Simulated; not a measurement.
Born–Oppenheimer molecular dynamics of C3H10FNSi (16 atoms, charge 0, multiplicity 1). It starts from a relaxed structure.

Level of theory: RKS PBE0-D4/STO-3G.

```json
{
 "ensemble": "NVT, Langevin thermostat",
 "time step": "0.5 fs",
 "steps asked": "500",
 "set temperature": "400 K",
 "friction": "0.05 /fs",
 "seed": "826991"
}
```

Frames 1 fs apart, positions in Å, forces in eV/Å.

Velocities at 80 fs (Å/ps):

```
C 5.07 -1.32 -1.72
C -2.65 -0.85 4.25
Si -3.95 -4.81 -1.11
F -0.92 -1.10 4.12
C 4.70 11.08 0.44
N -3.33 5.31 1.37
H 21.20 4.43 16.24
H 12.72 -11.11 -32.56
H -2.74 -29.30 5.12
H 34.27 -7.90 4.25
H 15.30 -28.97 8.78
H 16.95 27.41 -31.11
H -23.27 -4.25 8.64
H -24.96 -6.80 -6.41
H -23.40 -10.37 3.14
H 13.43 -4.02 -4.87
```

```xyz
16
Properties=species:S:1:pos:R:3:forces:R:3 time_fs=80 energy_less_start_eV=0.667 T=355
C -1.632 -1.404 -0.109 2.39 1.28 -1.93
C -0.120 -1.415 0.445 -1.16 0.50 -0.07
Si 0.826 0.180 0.913 -1.14 -2.11 -2.24
F 0.066 1.140 1.940 -0.55 0.78 1.33
C 0.984 1.133 -0.689 0.29 1.20 0.08
N -0.399 1.309 -1.301 0.11 0.23 1.31
H -2.359 -0.697 0.307 0.24 -0.25 0.97
H -1.558 -1.031 -1.189 -0.17 -1.02 1.38
H -1.972 -2.439 -0.062 -0.57 -0.07 -0.19
H 0.498 -1.863 -0.357 -0.26 0.08 0.25
H -0.070 -2.122 1.279 -0.02 -0.08 0.22
H 2.081 -0.343 1.326 0.80 0.23 0.56
H 1.573 2.065 -0.457 -0.74 -0.19 -0.55
H 1.599 0.593 -1.396 0.33 -0.59 -0.46
H -0.323 1.777 -2.243 0.35 0.37 0.23
H -0.852 2.037 -0.656 0.11 -0.38 -0.89
16
Properties=species:S:1:pos:R:3:forces:R:3 time_fs=81 energy_less_start_eV=0.677 T=349
C -1.628 -1.405 -0.112 2.21 0.07 -2.11
C -0.123 -1.417 0.450 -0.20 -0.56 -0.24
Si 0.822 0.175 0.912 -1.02 -1.70 -2.19
F 0.065 1.139 1.944 -0.46 0.66 1.22
C 0.988 1.144 -0.688 -0.64 0.03 -0.21
N -0.402 1.315 -1.300 0.50 -0.46 1.42
H -2.332 -0.689 0.328 0.12 -0.29 0.75
H -1.546 -1.045 -1.211 -0.30 -1.01 1.88
H -1.977 -2.471 -0.057 -0.23 1.16 -0.21
H 0.536 -1.869 -0.357 -0.93 0.46 0.80
H -0.051 -2.150 1.288 -0.20 0.51 -0.32
H 2.101 -0.315 1.302 0.68 0.17 0.58
H 1.549 2.058 -0.448 -0.11 0.59 -0.46
H 1.578 0.587 -1.404 0.49 -0.41 -0.35
H -0.347 1.770 -2.239 0.48 0.55 -0.19
H -0.835 2.032 -0.664 -0.40 0.22 -0.37
16
Properties=species:S:1:pos:R:3:forces:R:3 time_fs=82 energy_less_start_eV=0.729 T=319
C -1.625 -1.405 -0.117 2.01 -0.88 -1.62
C -0.126 -1.417 0.456 0.50 -1.46 -0.40
Si 0.818 0.168 0.912 -0.59 -1.30 -2.08
F 0.063 1.137 1.946 -0.40 0.55 1.13
C 0.992 1.155 -0.688 -1.25 -1.12 -0.57
N -0.402 1.320 -1.300 0.82 -1.00 1.26
H -2.305 -0.686 0.354 -0.01 -0.27 0.52
H -1.544 -1.067 -1.213 -0.33 -0.75 1.71
H -1.990 -2.489 -0.053 0.05 1.87 -0.21
H 0.563 -1.873 -0.353 -1.37 0.72 1.13
H -0.038 -2.173 1.293 -0.35 0.96 -0.67
H 2.129 -0.284 1.292 0.29 0.17 0.51
H 1.524 2.060 -0.440 0.42 1.19 -0.37
H 1.559 0.583 -1.420 0.57 -0.13 -0.08
H -0.361 1.774 -2.234 0.56 0.61 -0.42
H -0.809 2.030 -0.669 -0.91 0.83 0.15
16
Properties=species:S:1:pos:R:3:forces:R:3 time_fs=83 energy_less_start_eV=0.716 T=305
C -1.621 -1.405 -0.122 1.90 -1.48 -0.52
C -0.127 -1.418 0.462 0.77 -1.99 -0.31
Si 0.815 0.160 0.911 0.05 -0.90 -1.85
F 0.060 1.136 1.948 -0.32 0.42 0.98
C 0.996 1.163 -0.690 -1.27 -1.83 -0.94
N -0.402 1.322 -1.298 0.92 -0.96 0.57
H -2.285 -0.698 0.377 -0.18 -0.06 0.42
H -1.550 -1.087 -1.196 -0.26 -0.38 0.89
H -2.000 -2.488 -0.046 0.20 1.95 -0.25
H 0.573 -1.870 -0.340 -1.43 0.71 1.08
H -0.029 -2.192 1.300 -0.48 1.29 -0.93
H 2.166 -0.251 1.288 -0.33 0.21 0.36
H 1.505 2.074 -0.426 0.60 1.18 -0.44
H 1.552 0.574 -1.442 0.40 0.39 0.46
H -0.368 1.794 -2.235 0.61 0.33 -0.04
H -0.790 2.037 -0.674 -1.18 1.13 0.51
16
Properties=species:S:1:pos:R:3:forces:R:3 time_fs=84 energy_less_start_eV=0.646 T=342
C -1.616 -1.408 -0.124 1.69 -1.57 0.99
C -0.128 -1.423 0.468 0.49 -1.76 -0.18
Si 0.810 0.151 0.909 0.54 -0.41 -1.49
F 0.057 1.137 1.952 -0.20 0.21 0.74
C 1.000 1.168 -0.692 -0.94 -1.85 -1.21
N -0.400 1.323 -1.297 0.69 -0.53 0.23
H -2.271 -0.707 0.396 -0.17 -0.02 0.30
H -1.562 -1.104 -1.168 -0.11 0.08 -0.39
H -2.012 -2.473 -0.044 0.23 1.57 -0.21
H 0.569 -1.864 -0.310 -1.04 0.43 0.49
H -0.023 -2.194 1.297 -0.56 1.16 -0.69
H 2.195 -0.219 1.292 -0.83 0.19 0.23
H 1.495 2.099 -0.416 0.47 0.61 -0.61
H 1.548 0.567 -1.469 0.23 0.84 0.98
H -0.372 1.820 -2.233 0.69 0.03 0.24
H -0.776 2.052 -0.678 -1.18 1.01 0.59
16
Properties=species:S:1:pos:R:3:forces:R:3 time_fs=85 energy_less_start_eV=0.612 T=331
C -1.613 -1.412 -0.124 1.63 -1.14 2.20
C -0.130 -1.430 0.475 -0.02 -1.08 -0.02
Si 0.805 0.144 0.905 0.80 0.10 -1.26
F 0.057 1.138 1.956 -0.09 0.01 0.52
C 1.004 1.171 -0.696 -0.62 -1.20 -1.08
N -0.397 1.325 -1.298 0.21 0.20 0.41
H -2.260 -0.721 0.422 -0.13 0.05 0.09
H -1.570 -1.124 -1.147 -0.03 0.53 -1.41
H -2.026 -2.445 -0.046 0.11 0.70 -0.10
H 0.557 -1.857 -0.277 -0.42 0.00 -0.35
H -0.021 -2.188 1.289 -0.59 0.75 -0.17
H 2.213 -0.188 1.284 -1.09 0.10 0.18
H 1.495 2.129 -0.414 0.15 -0.24 -0.78
H 1.546 0.574 -1.488 0.24 0.93 1.14
H -0.378 1.845 -2.227 0.80 -0.17 0.23
H -0.771 2.074 -0.681 -0.95 0.46 0.38
16
Properties=species:S:1:pos:R:3:forces:R:3 time_fs=86 energy_less_start_eV=0.637 T=328
C -1.609 -1.414 -0.123 1.77 -0.63 2.71
C -0.134 -1.441 0.481 -0.69 0.11 0.05
Si 0.800 0.136 0.902 0.81 0.62 -1.10
F 0.057 1.141 1.960 0.00 -0.18 0.32
C 1.007 1.174 -0.699 -0.69 -0.32 -0.60
N -0.394 1.327 -1.301 -0.35 1.02 0.80
H -2.251 -0.740 0.445 -0.19 0.29 -0.03
H -1.572 -1.143 -1.140 0.00 0.88 -1.88
H -2.039 -2.413 -0.055 -0.11 -0.35 0.04
H 0.539 -1.847 -0.250 0.36 -0.57 -1.23
H -0.028 -2.172 1.285 -0.54 0.06 0.53
H 2.218 -0.156 1.275 -1.12 -0.05 0.20
H 1.493 2.158 -0.425 -0.08 -0.92 -0.80
H 1.541 0.594 -1.488 0.51 0.63 0.82
H -0.376 1.869 -2.221 0.86 -0.30 0.21
H -0.774 2.099 -0.680 -0.56 -0.30 -0.04
16
Properties=species:S:1:pos:R:3:forces:R:3 time_fs=87 energy_less_start_eV=0.655 T=362
C -1.605 -1.415 -0.120 1.65 -0.11 2.04
C -0.139 -1.454 0.485 -0.97 1.08 -0.02
Si 0.794 0.129 0.900 0.53 1.21 -1.01
F 0.058 1.145 1.965 0.08 -0.38 0.13
C 1.009 1.178 -0.701 -1.05 0.24 0.01
N -0.389 1.329 -1.304 -0.82 1.65 0.97
H -2.244 -0.753 0.467 -0.13 0.39 -0.21
H -1.574 -1.152 -1.153 0.00 0.88 -1.15
H -2.054 -2.394 -0.068 -0.19 -0.94 0.16
H 0.534 -1.836 -0.235 0.78 -0.99 -1.67
H -0.037 -2.155 1.292 -0.46 -0.52 1.01
H 2.207 -0.122 1.266 -0.85 -0.25 0.30
H 1.490 2.173 -0.448 -0.10 -1.07 -0.61
H 1.541 0.616 -1.474 0.86 0.13 0.20
H -0.366 1.891 -2.214 0.89 -0.42 0.16
H -0.784 2.119 -0.682 -0.22 -0.90 -0.31
16
Properties=species:S:1:pos:R:3:forces:R:3 time_fs=88 energy_less_start_eV=0.649 T=384
C -1.602 -1.416 -0.117 1.19 0.45 0.98
C -0.142 -1.466 0.489 -0.81 1.46 -0.38
Si 0.788 0.122 0.898 0.12 1.78 -0.99
F 0.059 1.148 1.969 0.12 -0.54 -0.02
C 1.009 1.183 -0.702 -1.43 0.29 0.41
N -0.385 1.333 -1.306 -1.00 1.75 0.96
H -2.248 -0.765 0.499 0.17 0.20 -0.61
H -1.582 -1.153 -1.181 0.01 0.75 0.20
H -2.067 -2.385 -0.087 -0.16 -1.17 0.26
H 0.541 -1.829 -0.239 0.64 -1.11 -1.40
H -0.055 -2.144 1.310 -0.32 -0.79 1.06
H 2.189 -0.087 1.253 -0.40 -0.47 0.44
H 1.489 2.175 -0.484 0.00 -0.82 -0.28
H 1.548 0.631 -1.457 1.06 -0.28 -0.31
H -0.350 1.909 -2.202 0.88 -0.41 -0.14
H -0.793 2.129 -0.695 -0.08 -1.07 -0.21
16
Properties=species:S:1:pos:R:3:forces:R:3 time_fs=89 energy_less_start_eV=0.647 T=392
C -1.599 -1.416 -0.112 0.48 0.63 0.16
C -0.145 -1.479 0.492 -0.20 1.16 -0.49
Si 0.782 0.118 0.895 -0.37 2.19 -0.95
F 0.061 1.151 1.974 0.12 -0.67 -0.15
C 1.007 1.188 -0.703 -1.62 -0.39 0.31
N -0.382 1.336 -1.310 -0.91 1.32 0.90
H -2.259 -0.773 0.528 0.54 -0.10 -1.02
H -1.594 -1.153 -1.206 0.08 0.66 1.30
H -2.072 -2.388 -0.109 -0.03 -1.01 0.37
H 0.551 -1.831 -0.254 0.13 -1.01 -0.70
H -0.075 -2.149 1.337 -0.23 -0.49 0.48
H 2.166 -0.054 1.251 0.14 -0.66 0.56
H 1.481 2.168 -0.524 0.29 -0.13 0.13
H 1.565 0.644 -1.448 0.90 -0.41 -0.38
H -0.324 1.914 -2.189 0.81 -0.22 -0.64
H -0.801 2.128 -0.715 -0.13 -0.88 0.12
16
Properties=species:S:1:pos:R:3:forces:R:3 time_fs=90 energy_less_start_eV=0.674 T=381
C -1.598 -1.416 -0.107 -0.01 0.21 -0.57
C -0.148 -1.489 0.494 0.40 0.39 -0.32
Si 0.776 0.115 0.890 -0.59 2.49 -0.78
F 0.064 1.155 1.979 0.12 -0.80 -0.27
C 1.002 1.195 -0.704 -1.42 -1.45 0.03
N -0.379 1.339 -1.314 -0.62 0.83 0.23
H -2.258 -0.782 0.548 0.58 -0.19 -1.12
H -1.607 -1.144 -1.220 0.17 0.58 1.98
H -2.076 -2.403 -0.132 0.23 -0.42 0.48
H 0.564 -1.842 -0.273 -0.48 -0.81 0.08
H -0.100 -2.166 1.370 -0.11 0.15 -0.48
H 2.150 -0.032 1.253 0.43 -0.77 0.60
H 1.472 2.160 -0.556 0.58 0.59 0.46
H 1.589 0.643 -1.439 0.42 -0.20 -0.10
H -0.284 1.924 -2.182 0.61 -0.20 -0.76
H -0.810 2.115 -0.736 -0.32 -0.41 0.55
16
Properties=species:S:1:pos:R:3:forces:R:3 time_fs=91 energy_less_start_eV=0.716 T=431
C -1.596 -1.417 -0.103 -0.32 -0.66 -0.88
C -0.150 -1.497 0.492 0.89 -0.53 0.24
Si 0.768 0.112 0.885 -0.25 2.67 -0.51
F 0.067 1.158 1.983 0.12 -0.92 -0.38
C 0.994 1.201 -0.706 -0.80 -2.08 -0.12
N -0.376 1.344 -1.318 -0.30 0.45 -0.83
H -2.252 -0.799 0.556 0.36 -0.03 -0.88
H -1.620 -1.129 -1.210 0.25 0.57 1.92
H -2.076 -2.422 -0.148 0.50 0.25 0.53
H 0.573 -1.861 -0.287 -0.92 -0.59 0.63
H -0.118 -2.194 1.401 -0.03 0.96 -1.53
H 2.151 -0.024 1.254 0.20 -0.77 0.51
H 1.466 2.163 -0.583 0.66 0.81 0.65
H 1.618 0.638 -1.431 -0.19 0.12 0.25
H -0.242 1.937 -2.183 0.31 -0.35 -0.50
H -0.827 2.098 -0.751 -0.47 0.08 0.90
```

Of the whole run (250 fs, mean temperature of the second half 381 K): A run of 0.25 ps of so small a system gives no equilibrium averages. Limits of this set-up: minimal basis.

Run time: 24 min on 1 thread of Arm Neoverse V1 (shared host), peak memory 0.1 GiB.
